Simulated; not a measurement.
## Cost against result

Saddle point of CH₆AlFO, singlet (CH₄AlF ([CH3][AlH][F]) + H₂O → CH₄AlFO ([CH3][Al]([OH])[F]) + H₂; bonds formed: H2–H5; dative contacts that become bonds: Al1–O6; bonds broken: Al1–H2, H5–O6), PBE0-D4/def2-TZVP structure:

```xyz
10
angstrom
Al -0.4790 -0.0214 -0.1781
H -0.4785 1.6863 -0.6352
C 0.3783 -0.4328 1.5022
F -1.9424 -0.6763 -0.6042
H 0.0824 1.1682 -1.3919
O 0.5659 0.0900 -1.7038
H 1.3346 0.0874 1.6038
H -0.2484 -0.1488 2.3519
H 0.5731 -1.5062 1.5893
H 0.2137 -0.2463 -2.5339
```

Barriers are electronic and count from the start structure reached by relaxing down the imaginary mode.

Computed with an electronic-structure code (basis: as named in each row); correlated methods freeze the cores. B3LYP uses VWN-RPA correlation. Extrapolation: Hartree–Fock as exp(−7.88 √X), correlation as X^−2.97.

Times are rough, for one single point on 4 threads of a shared host (Intel Xeon Platinum 8488C).

The estimate by CCSD(T) at an estimated basis limit (MP2 extrapolated from triple and quadruple zeta, plus CCSD(T) − MP2 in triple zeta) is 72.1 kJ/mol.

```
      method       basis  time (s)  barrier (kJ/mol)  method less estimate
          HF      STO-3G   under 1             183.9                 111.8
      PBE-D4      STO-3G   under 1              62.1                 -10.0
       SPW92    def2-SVP   under 1              34.9                 -37.2
    B3LYP-D4       6-31G   under 1              93.2                  21.1
      PBE-D4    def2-SVP   under 1              48.3                 -23.9
     PBE0-D4    def2-SVP   under 1              64.9                  -7.2
       SPW92  def2-TZVPP   under 1              33.6                 -38.5
     BLYP-D4  def2-TZVPP         1              52.8                 -19.3
      PBE-D4  def2-TZVPP         1              46.3                 -25.8
    B3LYP-D4  def2-TZVPP         1              63.1                  -9.0
     PBE0-D4  def2-TZVPP         1              60.3                 -11.9
    BHLYP-D4  def2-TZVPP         1              79.8                   7.6
CAM-B3LYP-D4  def2-TZVPP         2              66.9                  -5.2
     wB97M-V    def2-SVP         2              72.7                   0.5
   r2SCAN-D4  def2-TZVPP         2              51.8                 -20.3
     CCSD(T)    def2-SVP         2              84.3                  12.2
  r2SCAN0-D4  def2-TZVPP         2              63.2                  -8.9
  RPA on PBE  def2-TZVPP         3              71.9                  -0.2
      B2PLYP  def2-TZVPP         3              66.4                  -5.7
    PBE-QIDH  def2-TZVPP         3              68.8                  -3.3
     wB97X-V  def2-TZVPP         4              70.3                  -1.8
     wB97M-V  def2-TZVPP         4              70.1                  -2.0
      B97M-V  def2-TZVPP         4              68.3                  -3.8
         MP2  def2-QZVPP        11              65.8                  -6.3
     CCSD(T)  def2-TZVPP        41              73.0                   0.9
```

All methods are single points on the PBE0-D4 structures.

The T1 diagnostic stays at or below 0.012.

The step is the kind of ligand exchange by which a precursor binds to a hydroxyl group, or is hydrolysed, in atomic layer deposition of oxides.

Labels in which every atom is bracketed show which atoms are joined, not bond orders.
